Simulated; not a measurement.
Valence configurations of Cn (all share [Rn]). Calculated with a radial shooting solver on a logarithmic mesh with Libxc functionals: Dirac Kohn-Sham, PBE, spin-unpolarised, spherical densities, point nucleus; open shells are shared between the two j in proportion to 2j + 1. Energies are relative to 5f14 6d10 7s2; eigenvalues in eV.

| valence | E (eV) | e(5f5/2) | e(5f7/2) | e(6d3/2) | e(6d5/2) | e(7p1/2) |
|---|---|---|---|---|---|---|
| 5f14 6d10 7s2 | 0.000 | -74.884 | -68.579 | -10.075 | -6.911 | - |
| 5f14 6d10 7s1.5 7p0.5 | 4.188 | -76.241 | -69.935 | -11.364 | -8.160 | -3.544 |
| 5f14 6d9 7s2 7p1 | 7.905 | -79.279 | -72.970 | -13.625 | -10.266 | -4.562 |
| 5f14 6d10 7s1 7p1 | 8.576 | -77.442 | -71.136 | -12.486 | -9.243 | -4.242 |
| 5f14 6d9 7s1 7p2 | 17.608 | -81.477 | -75.167 | -15.620 | -12.186 | -5.771 |
| 5f14 6d8 7s2 7p2 | 17.869 | -83.440 | -77.127 | -16.821 | -13.271 | -6.117 |
| 5f14 6d10 7p2 | 17.870 | -79.605 | -73.299 | -14.468 | -11.150 | -5.444 |
| 5f13.5 6d10 7s2 7p0.5 | 36.154 | -80.391 | -74.007 | -12.477 | -9.087 | -3.711 |
| 5f13 6d10 7s2 7p1 | 74.704 | -85.874 | -79.412 | -14.811 | -11.196 | -4.615 |
| 5f13 6d9 7s2 7p2 | 85.744 | -90.159 | -83.691 | -18.132 | -14.326 | -6.217 |

A standard periodic table (an extrapolation for this element) lists [Rn] 5f14 6d10 7s2 as the ground configuration; this level of theory agrees among the configurations tried. The energies are those of spherical spin-averaged densities, not of single terms.

Cost: 10 timed runs behind this took 0.31 to 0.33 s of wall time each (median 0.33 s), on one thread (processor not recorded).
